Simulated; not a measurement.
Consider the redistribution: `C[O][AlH][SH]` + `F[SiH2]NC[SiH3]` → `[SiH3]C[NH][AlH][SH]` + `CO[SiH2]F`.

Calculated with an electronic-structure code (gas phase, PBE0-D4/def2-TZVP geometries, no zero-point term in ΔE). CCSD(T)/CBS is the MP2 limit (def2-TZVPP, def2-QZVPP) plus CCSD(T) − MP2 in def2-TZVPP, frozen cores. DFT in def2-TZVPP. One conformer a species, not always the lowest.

| level | ΔE (kJ/mol) |
| --- | --- |
| PBE-D4 | 0.8 |
| SCS-MP2/def2-TZVPP | -4.4 |
| CCSD(T)/def2-TZVPP | -3.8 |
| HF/CBS(def2) | -5.2 |

(1) What does CCSD(T)/CBS give? (Estimate.)

Largest T1 diagnostic among the species: 0.012.

Results:

(1) Computed: -2.5 kJ/mol. The listed levels differ from it by 3.3, -1.9, -1.3, -2.7 kJ/mol.

CCSD(T)/CBS has its own doubt, a few kJ/mol and more with outer-core shells, so smaller differences from it don't rank the levels.

Wall-clock times of runs on species here: CCSD(T)/def2-TZVPP single point (4 runs), 25 s to 4.8 min each. They ran on 2 to 4 threads of Arm Neoverse V1 or Intel Xeon 6975P-C (where recorded). Some shared hosts; development build.
